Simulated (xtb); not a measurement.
The xtb input:
```
$ xtb mol.xyz --gfn 2 --chrg 1 --opt --json

# file mol.xyz
3

B      0.01423040     0.02229429    -0.63304828
F      0.00357949     0.02010162     0.58355401
H      0.00230535    -0.00314344    -1.82059769
```

Q: What does this run give for the HOMO-LUMO gap, total energy at the end of the optimisation?

A: 
HOMO-LUMO gap: 5.87 eV
total energy at the end of the optimisation: -5.9462 Eh
